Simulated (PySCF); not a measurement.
Method: PBE0-D3(BJ)/def2-TZVP (PySCF).

```python
import json, numpy as np
from pyscf import gto, dft
from fastk import lowrank_exchange
atoms = """
O     -0.889759     1.169881    -0.091402
C     -0.720695    -0.020419    -0.003049
Si     1.039173    -0.789511     0.064338
F      2.102784     0.406865    -0.016561
H     -1.531504    -0.766816     0.046674
"""
def scf(charge, spin, dm0=None):
    mol = gto.M(atom=atoms, basis='def2-tzvp', ecp={}, charge=charge, spin=spin, verbose=4, max_memory=1680)
    mf = dft.KS(mol, xc='pbe0').density_fit(auxbasis="def2-universal-jkfit")
    mf.disp = 'd3bj'
    mf.grids.level = 3
    mf.conv_tol = 1e-8
    mf.max_cycle = 60
    mf.kernel(dm0)
    if not mf.converged:
        mf = mf.newton().run(mf.mo_coeff, mf.mo_occ).undo_soscf()
    return mf
mf = scf(0, 2)
lowrank_exchange(mf)  # same exchange matrices as the stock routine, built faster for response steps
mo, _, stable, _ = mf.stability(return_status=True)
if not stable:
    mf.kernel(mf.make_rdm1(mo, mf.mo_occ))
e, occ = np.ravel(mf.mo_energy), np.ravel(mf.mo_occ)
ev = 27.211386245988
occupied, empty = np.sort(e[occ > 0]) * ev, np.sort(e[occ == 0]) * ev
print("highest occupied levels (eV):", np.round(occupied[-6:], 3))
print("lowest empty levels (eV):", np.round(empty[:6], 3))
res = dict(converged=bool(mf.converged), energy=mf.e_tot, dispersion=float(mf.get_dispersion()) if mf.do_disp() else 0.0, nlc=bool(mf.do_nlc()), nao=mf.mol.nao, cycles=mf.cycles,
           occupied=occupied[-8:].tolist(), empty=empty[:8].tolist(), dipole=mf.dip_moment().tolist(), s2=float(mf.spin_square()[0]),
           mulliken=mf.mulliken_pop(verbose=3)[1].tolist(), meta_lowdin=mf.mulliken_meta(verbose=3)[1].tolist())
res["spin_pop"] = mf.mulliken_spin_pop(verbose=3)[1].tolist()
json.dump(res, open("result.json", "w"))
```

Output (fastk is a local helper that only speeds up exchange builds; the second block of atomic charges is the meta-Löwdin one):

```
nuclear repulsion = 138.737735968099
number of shells = 50
number of NR pGTOs = 209
number of NR cGTOs = 136
basis = def2-tzvp
ecp = {}

******** <class 'pyscf.df.df_jk.DFUKS'> ********
method = DFUKS
initial guess = minao
damping factor = 0
level_shift factor = 0
DIIS = <class 'pyscf.scf.diis.CDIIS'>
diis_start_cycle = 1
diis_space = 8
diis_damp = 0
SCF conv_tol = 1e-08
SCF conv_tol_grad = None
SCF max_cycles = 60
direct_scf = False
number electrons alpha = 20  beta = 18
XC library pyscf.dft.libxc version 7.1.2
    S. Lehtola, C. Steigemann, M. J. T. Oliveira, and M. A. L. Marques,  SoftwareX 7, 1–5 (2018)
XC functionals = pbe0
    C. Adamo and V. Barone,  J. Chem. Phys. 110, 6158 (1999)
    M. Ernzerhof and G. E. Scuseria,  J. Chem. Phys. 110, 5029 (1999)
radial grids:
    Treutler-Ahlrichs [JCP 102, 346 (1995); DOI:10.1063/1.469408] (M4) radial grids

becke partition: Becke, JCP 88, 2547 (1988); DOI:10.1063/1.454033
grids dens level: 3
symmetrized grids: False
small_rho_cutoff = 0
tot grids = 71456
******** <class 'pyscf.df.df.DF'> ********
auxbasis = def2-universal-jkfit
Calc dispersion correction with DFTD3.
Parameters: xc=pbe0, version=d3bj, atm=False
init E= -503.31293789589
  alpha nocc = 20  HOMO = -0.169891905318271  LUMO = -0.0505074821023126
  beta  nocc = 18  HOMO = -0.344213033460903  LUMO = -0.21698231293786

WARN: HOMO -0.169891905318271 >= LUMO -0.21698231293786

cycle= 1 E= -502.795530917972  delta_E= 0.517  |g|= 0.656  |ddm|= 1.43
  alpha nocc = 20  HOMO = -0.115984193557841  LUMO = -0.0287957763891062
  beta  nocc = 18  HOMO = -0.231091018820096  LUMO = -0.122296941556648

WARN: HOMO -0.115984193557841 >= LUMO -0.122296941556648

cycle= 2 E= -501.438557203709  delta_E= 1.36  |g|=  1.8  |ddm|=  1.6
  alpha nocc = 20  HOMO = -0.213121079388002  LUMO = 0.00321155680354632
  beta  nocc = 18  HOMO = -0.300141447479646  LUMO = -0.15932449668855
  HOMO = -0.213121079388  LUMO = -0.159324496689  gap/eV = 1.46388
cycle= 3 E= -502.955721361508  delta_E= -1.52  |g|= 0.233  |ddm|= 1.37
  alpha nocc = 20  HOMO = -0.212397391297296  LUMO = 0.00355830476859894
  beta  nocc = 18  HOMO = -0.290255012970071  LUMO = -0.15089103374107
  HOMO = -0.212397391297  LUMO = -0.150891033741  gap/eV = 1.67367
cycle= 4 E= -502.964785990496  delta_E= -0.00906  |g|= 0.184  |ddm|= 0.261
  alpha nocc = 20  HOMO = -0.219074998515325  LUMO = 0.000866292763419006
  beta  nocc = 18  HOMO = -0.298967894345147  LUMO = -0.15242186023865
  HOMO = -0.219074998515  LUMO = -0.152421860239  gap/eV = 1.81372
cycle= 5 E= -502.977327138448  delta_E= -0.0125  |g|= 0.034  |ddm|= 0.105
  alpha nocc = 20  HOMO = -0.217033395156051  LUMO = 0.00363013652336221
  beta  nocc = 18  HOMO = -0.297396720173396  LUMO = -0.149081061676765
  HOMO = -0.217033395156  LUMO = -0.149081061677  gap/eV = 1.84908
cycle= 6 E= -502.977654642447  delta_E= -0.000328  |g|= 0.0207  |ddm|= 0.0218
  alpha nocc = 20  HOMO = -0.21780333213355  LUMO = 0.00190816564715103
  beta  nocc = 18  HOMO = -0.298027276171275  LUMO = -0.149303404063795
  HOMO = -0.217803332134  LUMO = -0.149303404064  gap/eV = 1.86398
cycle= 7 E= -502.977934419604  delta_E= -0.00028  |g|= 0.00614  |ddm|= 0.0234
  alpha nocc = 20  HOMO = -0.218222085366914  LUMO = 0.00168721680832888
  beta  nocc = 18  HOMO = -0.298279269857801  LUMO = -0.149403821774111
  HOMO = -0.218222085367  LUMO = -0.149403821774  gap/eV = 1.87264
cycle= 8 E= -502.977970992764  delta_E= -3.66e-05  |g|= 0.0015  |ddm|= 0.00842
  alpha nocc = 20  HOMO = -0.218116787781934  LUMO = 0.00178556546323368
  beta  nocc = 18  HOMO = -0.298061962429252  LUMO = -0.149242294474376
  HOMO = -0.218116787782  LUMO = -0.149242294474  gap/eV = 1.87417
cycle= 9 E= -502.97797468068  delta_E= -3.69e-06  |g|= 0.000523  |ddm|= 0.00272
  alpha nocc = 20  HOMO = -0.218202726472622  LUMO = 0.00174265093601544
  beta  nocc = 18  HOMO = -0.298135278451838  LUMO = -0.149330266110918
  HOMO = -0.218202726473  LUMO = -0.149330266111  gap/eV = 1.87412
cycle= 10 E= -502.977975117425  delta_E= -4.37e-07  |g|= 0.000225  |ddm|= 0.00116
  alpha nocc = 20  HOMO = -0.218187086036376  LUMO = 0.00175063475538076
  beta  nocc = 18  HOMO = -0.298126310535707  LUMO = -0.149306743276343
  HOMO = -0.218187086036  LUMO = -0.149306743276  gap/eV = 1.87433
cycle= 11 E= -502.977975181207  delta_E= -6.38e-08  |g|= 8.72e-05  |ddm|= 0.000461
  alpha nocc = 20  HOMO = -0.218189567333843  LUMO = 0.00175063630637434
  beta  nocc = 18  HOMO = -0.29812720469036  LUMO = -0.149309089888728
  HOMO = -0.218189567334  LUMO = -0.149309089889  gap/eV = 1.87433
cycle= 12 E= -502.977975201645  delta_E= -2.04e-08  |g|= 3.76e-05  |ddm|= 0.000313
  alpha nocc = 20  HOMO = -0.21818791838845  LUMO = 0.00175110226943418
  beta  nocc = 18  HOMO = -0.29812484675189  LUMO = -0.149306093438955
  HOMO = -0.218187918388  LUMO = -0.149306093439  gap/eV = 1.87437
cycle= 13 E= -502.977975208712  delta_E= -7.07e-09  |g|= 3.33e-05  |ddm|= 0.000204
  alpha nocc = 20  HOMO = -0.218189247309927  LUMO = 0.00174919878658999
  beta  nocc = 18  HOMO = -0.298128071352906  LUMO = -0.149307646851332
  HOMO = -0.21818924731  LUMO = -0.149307646851  gap/eV = 1.87436
Extra cycle  E= -502.977975209465  delta_E= -7.53e-10  |g|= 5.94e-05  |ddm|= 9.06e-05
converged SCF energy = -502.977975209465  <S^2> = 2.0095058  2S+1 = 3.0063305
uhf_internal: lowest eigs of H = [0.08846273 0.19546423 0.27564494]
<class 'pyscf.df.df_jk.DFUKS'> wavefunction is stable in the internal stability analysis
highest occupied levels (eV): [-12.311 -11.461  -9.827  -8.112  -7.386  -5.937]
lowest empty levels (eV): [-4.063 -2.734 -1.409 -0.246  0.048  0.257]
Calc dispersion correction with DFTD3.
Parameters: xc=pbe0, version=d3bj, atm=False
Dipole moment(X, Y, Z, Debye): -0.74440, -2.43519,  0.17383
 ** Mulliken atomic charges   ( Nelec_alpha | Nelec_beta ) **
charge of  0O =     -0.18342  (     4.34341      3.84001 )
charge of  1C =     -0.02777  (     3.16185      2.86592 )
charge of  2Si =      0.34483  (     7.36550      6.28968 )
charge of  3F =     -0.27448  (     4.65878      4.61570 )
charge of  4H =      0.14085  (     0.47046      0.38869 )
 ** Mulliken pop alpha/beta on meta-lowdin orthogonal AOs **
 ** Mulliken atomic charges   ( Nelec_alpha | Nelec_beta ) **
charge of  0O =     -0.27545  (     4.39903      3.87642 )
charge of  1C =      0.00515  (     3.13598      2.85887 )
charge of  2Si =      0.60261  (     7.23077      6.16662 )
charge of  3F =     -0.46975  (     4.76935      4.70039 )
charge of  4H =      0.13744  (     0.46487      0.39770 )
 ** Mulliken Spin Density (per atom)  **
spin density of  0 O =      0.50340
spin density of  1 C =      0.29594
spin density of  2 Si =      1.07582
spin density of  3 F =      0.04308
spin density of  4 H =      0.08177
```

Cost: roughly 70 core-seconds.
